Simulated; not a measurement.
The numbers below are computed, except where a source is named.
Species: the curium ion Cm32+. Configuration: [Kr] 4d10 4f14 5s2 5p2 (the NIST ground configuration). Level of theory: scalar-relativistic Kohn-Sham, BLYP, spin-polarised, spherical densities, finite nucleus; open shells are filled with parallel spins first (spin-orbit coupling, left out, can overturn this in heavy ions); Fermi nuclear charge, rms radius 5.8153 fm (a radial shooting solver on a logarithmic mesh with Libxc functionals).

Radial electron density D(r) = 4 pi r^2 rho(r):

```
   r/bohr * D(r) (the largest magnitude, 190, reaches the edge; | marks zero)
 0.001005 |       *
 0.001308 |          *
 0.001703 |              *
 0.002218 |                   *
 0.002888 |                        *
 0.003761 |                              *
 0.004897 |                                   *
 0.006326 |                                       *
 0.008237 |                                        *
  0.01073 |                                      *
  0.01397 |                                   *
  0.01819 |                                   *
  0.02368 |                                        *
  0.03083 |                                                 *
  0.04015 |                                                      *
  0.05228 |                                                 *
  0.06753 |                                          *
  0.08794 |                                              *
   0.1145 |                                                    *
   0.1491 |                                          *
   0.1942 |                                *
   0.2528 |                                    *
   0.3292 |                                *
   0.4286 |                 *
   0.5582 |      *
    0.721 |  *
   0.9388 *
    1.222 *
    1.592 *
```

D(r) has 4 maxima, at r = 0.00785, 0.0398, 0.113, 0.276 bohr, and minima at 0.0161, 0.0709, 0.200 bohr, inside which lie 1.83, 10.82, 30.52 electrons.

Timing: the calculation behind this took 0.28 s on one thread (processor not recorded).
